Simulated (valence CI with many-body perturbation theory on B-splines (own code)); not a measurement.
Results of a calculation; reference values are marked as such.
Cm LVI: input, log and results

Level of theory: valence CI with perturbative core correlation (CI+MBPT): five valence electrons over a frozen Dirac-Fock core [Kr], radial functions for each j: 6 s, 6 p, 5 d, 5 f, 1 g, with the one-electron correlation potential Σ1 (screened to all orders), the two-electron term Σ2, the three-electron term Σ3, Breit, model QED; selected single and double excitations, second order for the rest, scaled by the run's own slope (own B-spline code, finite nucleus).

Command, and the settings that its task file holds:

```sh
python run_cv.py task.json out
```

```
atom Cm  Z=96  mass_number=247  rms_radius_fm=5.8153
core [Kr]
valence 4d5
avg = 1
basis = S
breit = 1
cap = 10000
capref = 1200
cscale = 1
de = 0.0
dress = 0
eps = 2e-08
extrap = 1
h = 0.27
hh = 1
l2 = 3
lcore = 6
maxit = 60
n2 = 5
natural = 1
nlev = 20
nno = [3, 3, 3, 3, 1]
nroot = 26
nsp = [3, 3, 2, 2, 0]
pt2 = 1
qed = 1
rpa = 1
s1 = 1
s2 = 1
s3 = 1
screen = 1
tol = 0.03
whole = 1
```

It took 46 s on 1 thread of Arm Neoverse V2, with other jobs on the host.

Log. The first blocks belong to the next ion, which gives the ionisation energy. Fields: 2J, parity (1 odd), roots, reference size, generating configurations, candidates as configurations/state functions, variational space P, stored matrix elements, Davidson steps; e2 is the range of second-order energies in hartree. The first line gives the box (bohr), its intervals, the orbitals and the steps of their self-consistent field. Window is the range of levels sought, series limit the energy at which the first omitted orbital would enter, core excitation an estimate of the first excitation out of the core, left out the lowest levels not solved, and shifts from estimates the range by which levels moved from their first estimate, all in cm⁻¹.

```
rmax 2.7 intervals 56 orbitals 40 references ['4d5', '4d4 4f', '4d3 4f2', '4d4 5s', '4d2 4f3'] scf 4 t 0.9
2J=0 par=0 roots 2 ref 26 generators 5 cand 1891/3547 P 584/1000 nnz 0 it 0
2J=0 par=0 roots 2 ref 26 generators 9 cand 3347/7636 P 1099/2168 nnz 0 it 2
   second order: generators 11 cand 3813/8986 e2 -0.00002 -0.00000
reference levels 1532, estimated 31, window 1204159 1/cm; series limit 12923297, core excitation 1991334
2J=5 par=0 roots 7 ref 183 generators 10 cand 5737/162377 P 272/3694 nnz 3.2e+06 it 2
2J=5 par=0 roots 7 ref 183 generators 13 cand 5655/161347 P 777/9992 nnz 2e+07 it 2
   second order: generators 17 cand 6188/183086 e2 -0.00087 -0.00041
2J=7 par=0 roots 6 ref 192 generators 9 cand 5716/176531 P 229/3712 nnz 3.5e+06 it 2
2J=7 par=0 roots 6 ref 192 generators 11 cand 5651/175489 P 632/9989 nnz 2.2e+07 it 2
   second order: generators 14 cand 7276/234346 e2 -0.00116 -0.00070
2J=3 par=0 roots 5 ref 141 generators 8 cand 5710/124524 P 306/3687 nnz 3.2e+06 it 2
2J=3 par=0 roots 5 ref 141 generators 9 cand 5625/123478 P 926/9988 nnz 2e+07 it 2
   second order: generators 15 cand 7021/159151 e2 -0.00039 -0.00029
2J=11 par=0 roots 3 ref 150 generators 7 cand 5479/144871 P 326/3705 nnz 3.3e+06 it 2
2J=11 par=0 roots 3 ref 150 generators 10 cand 5384/143813 P 893/9986 nnz 2e+07 it 2
   second order: generators 12 cand 4817/137532 e2 -0.00027 -0.00023
2J=9 par=0 roots 4 ref 181 generators 7 cand 5634/168831 P 252/3744 nnz 3.6e+06 it 2
2J=9 par=0 roots 4 ref 181 generators 8 cand 5570/167763 P 725/9987 nnz 2.2e+07 it 2
   second order: generators 12 cand 6135/196793 e2 -0.00053 -0.00040
2J=1 par=0 roots 3 ref 77 generators 7 cand 5498/66747 P 529/3592 nnz 2.9e+06 it 2
2J=1 par=0 roots 3 ref 77 generators 10 cand 5340/65726 P 1422/9979 nnz 1.5e+07 it 2
   second order: generators 11 cand 5443/69798 e2 -0.00007 -0.00005
2J=13 par=0 roots 1 ref 112 generators 2 cand 3030/78424 P 379/3625 nnz 3.8e+06 it 2
2J=13 par=0 roots 1 ref 112 generators 5 cand 4730/109382 P 890/8128 nnz 1.4e+07 it 2
   second order: generators 6 cand 4219/104879 e2 -0.00007 -0.00007
left out: unestimated 1765541, estimated 1686477, shifts from estimates -163 to 0
operators 2.5
```

The Davidson iterations converged. The settings are bad on purpose, so the numbers may not be properties of the ion.

No measured spectrum was set against this ion. As an estimate, large intervals hold to a few tenths of a per cent, small ones and those within an open d or f shell to about a per cent. Only levels of the ground parity were solved; by the run's estimate the other parity begins above the list, which can be wrong where configurations are misplaced.

- Valence energy: -658.343 hartree
- Ionisation energy: 3361.6 eV (NIST: 3360 ± 5 eV (theoretical))
- Reference configurations for the orbitals: 4d5, 4d4 4f, 4d3 4f2, 4d4 5s, 4d2 4f3
- Radial orbitals: 40
- Box radius: 2.667 bohr
- Largest variational space: 9992
- Lowest levels: (4d3/2^4 4d5/2) J=5/2 0, (4d3/2^3 4d5/2^2) J=5/2 [a] 514370, (4d3/2^3 4d5/2^2) J=7/2 [a] 565940, (4d3/2^3 4d5/2^2) J=3/2 [a] 574110, (4d3/2^3 4d5/2^2) J=11/2 576680, (4d3/2^3 4d5/2^2) J=9/2 599490, (4d3/2^3 4d5/2^2) J=5/2 [b] 616960, (4d3/2^3 4d5/2^2) J=7/2 [b] 634760, (4d3/2^3 4d5/2^2) J=1/2 637360, (4d3/2^3 4d5/2^2) J=3/2 [b] 719630, (4d3/2^2 4d5/2^3) J=5/2 [a] 1073900, (4d3/2^2 4d5/2^3) J=7/2 [a] 1116200, (4d3/2^2 4d5/2^3) J=11/2 1122300, (4d3/2^2 4d5/2^3) J=9/2 [a] 1129100 cm⁻¹

Levels are named by their leading jj configuration (3d3/2^4 stands for four electrons in 3d with j = 3/2), which in mixed levels can hold well under half, so a name can repeat and another be missing. Letters in brackets count levels of one name in rising energy.
